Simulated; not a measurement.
Reaction (redistribution): `S[SiH2][SiH2]CCl` + `C[CH]([SiH3])[GeH3]` → `S[SiH2][SiH2][GeH3]` + `CC([SiH3])CCl`

Calculated with an electronic-structure code (gas phase, PBE0-D4/def2-TZVP geometries, no zero-point term in ΔE). CCSD(T)/CBS is the MP2 limit (def2-TZVPP, def2-QZVPP) plus CCSD(T) − MP2 in def2-TZVPP, frozen cores. DFT in def2-TZVPP. B3LYP here is the variant with VWN-RPA as its local correlation; programs differ in this. For Ge outer-core shells are correlated without core-valence functions, which leaves a few kJ/mol of doubt a bond. Scalar relativity is left out up to krypton. Each species was taken in one conformer, which may not be the lowest.

```
        level  ΔE (kJ/mol)
     B3LYP-D4        -20.7
MP2/CBS(def2)        -12.0
```

Problem. What does CCSD(T)/CBS give? (An estimate is asked.)

Solution. The program gave: -15.6 kJ/mol. The listed levels differ from it by -5.1, 3.6 kJ/mol.

Largest T1 diagnostic among the species: 0.012.

CCSD(T)/CBS has its own doubt, a few kJ/mol and more with outer-core shells, so smaller differences from it don't rank the levels.

Wall-clock times of runs on species here: CCSD(T)/def2-TZVPP single point (4 runs), 14 s to 11 min each. They ran on 2 to 4 threads of AMD EPYC 7R13 or Arm Neoverse V2, plus one NVIDIA H100 GPU for one of the runs. Shared hosts and GPUs; development build.
